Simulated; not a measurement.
**Nudged elastic band run: CuSi₁₆H₄**

Input file:

```yaml
crystal:
  lattice:
    - [7.67918, 0.0, 0.0]
    - [3.83959, 6.650365, 0.0]
    - [0.0, 0.0, 18.418765]
  atoms:
    - { symbol: H, position: [0.1666667, 0.1666667, 0.0542925] }
    - { symbol: H, position: [0.6666667, 0.1666667, 0.0542925] }
    - { symbol: H, position: [0.1666667, 0.6666667, 0.0542925] }
    - { symbol: H, position: [0.6666667, 0.6666667, 0.0542925] }
    - { symbol: Si, position: [0.1666667, 0.1666667, 0.1357311] }
    - { symbol: Si, position: [0.6666667, 0.1666667, 0.1357311] }
    - { symbol: Si, position: [0.1666667, 0.6666667, 0.1357311] }
    - { symbol: Si, position: [0.6666667, 0.6666667, 0.1357311] }
    - { symbol: Si, position: [-0.16562168, 0.33208051, 0.1738034] }
    - { symbol: Si, position: [0.32010473, 0.33992075, 0.18119329] }
    - { symbol: Si, position: [-0.16586408, 0.83408939, 0.17445941] }
    - { symbol: Si, position: [0.33705513, 0.83072844, 0.18187046] }
    - { symbol: Si, position: [-0.08525079, 0.29056577, 0.29636245] }
    - { symbol: Si, position: [0.4485939, 0.26576834, 0.31583523] }
    - { symbol: Si, position: [-0.09027713, 0.80090332, 0.29718022] }
    - { symbol: Si, position: [0.38256802, 0.80427376, 0.31205348] }
    - { symbol: Si, position: [0.04659365, -0.02125528, 0.35517378] }
    - { symbol: Si, position: [0.58952982, -0.06547382, 0.35222998], spin: 0.07 }
    - { symbol: Si, position: [0.11069672, 0.44768941, 0.29609966] }
    - { symbol: Si, position: [0.59062655, 0.46066196, 0.34572028], spin: 0.13 }
    - { symbol: Cu, position: [0.72884988, 0.12002634, 0.40733603] }
magnetization:
  spin_polarized: true
basis:
  ecutwfc: 420.0
kpoints:
  mp_grid: { grid: [2, 2, 1] }
hamiltonian:
  xc: pbesol
  pseudopotentials: { kind: paw, paw: { folder: soft_1 } }
scf:
  occupations: { method: gaussian, width: 0.02 }
  lower_state_search: "off"
neb:
  images: 5
  f_tol: 0.05
  initial_path: idpp
  max_iterations: 15
  constraints: [{ sites: [0, 1, 2, 3, 4, 5, 6, 7] }]
  final_atoms:
    - { symbol: H, position: [0.1666667, 0.1666667, 0.0542925] }
    - { symbol: H, position: [0.6666667, 0.1666667, 0.0542925] }
    - { symbol: H, position: [0.1666667, 0.6666667, 0.0542925] }
    - { symbol: H, position: [0.6666667, 0.6666667, 0.0542925] }
    - { symbol: Si, position: [0.1666667, 0.1666667, 0.1357311] }
    - { symbol: Si, position: [0.6666667, 0.1666667, 0.1357311] }
    - { symbol: Si, position: [0.1666667, 0.6666667, 0.1357311] }
    - { symbol: Si, position: [0.6666667, 0.6666667, 0.1357311] }
    - { symbol: Si, position: [-0.16586408, 0.33408936, 0.17445941] }
    - { symbol: Si, position: [0.33705513, 0.33072841, 0.18187046] }
    - { symbol: Si, position: [-0.16562168, 0.83208048, 0.1738034] }
    - { symbol: Si, position: [0.32010473, 0.83992072, 0.18119329] }
    - { symbol: Si, position: [-0.09027713, 0.30090329, 0.29718022] }
    - { symbol: Si, position: [0.38256802, 0.30427373, 0.31205348] }
    - { symbol: Si, position: [-0.08525079, 0.79056574, 0.29636245] }
    - { symbol: Si, position: [0.4485939, 0.76576831, 0.31583523] }
    - { symbol: Si, position: [0.11069672, -0.05231062, 0.29609966] }
    - { symbol: Si, position: [0.59062655, -0.03933807, 0.34572028] }
    - { symbol: Si, position: [0.04659365, 0.47874469, 0.35517378] }
    - { symbol: Si, position: [0.58952982, 0.43452615, 0.35222998] }
    - { symbol: Cu, position: [0.72884988, 0.62002631, 0.40733603] }
  order_check: false
```

Launched with:

```bash
$ dft run input.yaml --threads 2 --pin off --max-ram 5120MiB --backend cpu --events-out ev --progress --plain --runs-dir out
```

Output, in part (warnings, iteration lines):

```
NEB end point (image 0): max|allowed force component| = 2.142e-2 eV/Å (the criterion of neb.relax_end_points is 1.000e-2)
NEB end point (image 6): max|allowed force component| = 2.142e-2 eV/Å (the criterion of neb.relax_end_points is 1.000e-2)
WARN: the starting moments were not kept: the SCF closed with an absolute magnetisation of 5.5e-5 μB, where they sum to 0.2 μB in size (2 sites). That is at most 0.1 of that sum. Measured as dr2_m measures the in/out step, that magnetisation stands 9.4e-11 eV from none, at or under the …
NEB iter   1: max|band force component| = 1.670e0 eV/Å  barrier→ = 1.8326 eV  barrier← = 1.8326 eV  Δτ_max = 0.1986 Å  (183 SCF iters)
NEB iter   2: max|band force component| = 9.068e-1 eV/Å  barrier→ = 1.3735 eV  barrier← = 1.3735 eV  Δτ_max = 0.2000 Å  (82 SCF iters)
NEB iter   3: max|band force component| = 1.559e0 eV/Å  barrier→ = 1.1034 eV  barrier← = 1.1034 eV  Δτ_max = 0.1017 Å  (78 SCF iters)
NEB iter   4: max|band force component| = 3.696e-1 eV/Å  barrier→ = 1.0372 eV  barrier← = 1.0372 eV  CI = image 3  Δτ_max = 0.2000 Å  (59 SCF iters)
NEB iter   5: max|band force component| = 3.079e-1 eV/Å  barrier→ = 0.9736 eV  barrier← = 0.9736 eV  CI = image 3  Δτ_max = 0.1995 Å  (67 SCF iters)
NEB iter   6: max|band force component| = 2.260e-1 eV/Å  barrier→ = 0.9467 eV  barrier← = 0.9467 eV  CI = image 3  Δτ_max = 0.1161 Å  (52 SCF iters)
NEB iter   7: max|band force component| = 1.500e-1 eV/Å  barrier→ = 0.9329 eV  barrier← = 0.9329 eV  CI = image 3  Δτ_max = 0.1957 Å  (60 SCF iters)
NEB iter   8: max|band force component| = 3.556e-1 eV/Å  barrier→ = 0.9365 eV  barrier← = 0.9365 eV  CI = image 3  Δτ_max = 0.1036 Å  (78 SCF iters)
[... lines left out ...]
Error: NEB band did not converge after 15 iterations: max|band force component| = 2.64e-1 eV/Å (threshold 5.0e-2); raise `neb.max_iterations` in a new run, which can start from the last band evaluated (`neb.initial_path`, with `crystal.atoms` and `neb.final_atoms` set to its first and last images), …
```

The run ended unconverged. The band didn't meet its force threshold, so its energies are provisional: the largest band force was still 0.26 eV/Å, and over the last iterations the top moved between 0.89 and 0.90 eV. Limits of this set-up: coarse k mesh, thin slab, slab without dipole correction, PAW files made for another functional.

Final band (atoms are numbered from 1 in the order of the input):

```tsv
image	path coordinate (Å)	energy (eV)	Si10–Si19 (Å)	Si14–Cu21 (Å)	Si17–Cu21 (Å)
0	0.00	0.00	2.53	2.51	2.33
1	1.44	0.07	2.83	3.31	2.25
2	2.89	0.17	3.42	3.69	2.28
3	4.31	0.89	3.38	3.87	3.56
4	5.66	0.23	3.97	4.37	3.69
5	7.01	0.09	3.87	4.48	4.02
6	8.36	0.00	3.73	4.69	4.60
```

The run took 29 min on 2 threads of Arm Neoverse V2, on a shared host, peak memory 3.2 GiB.
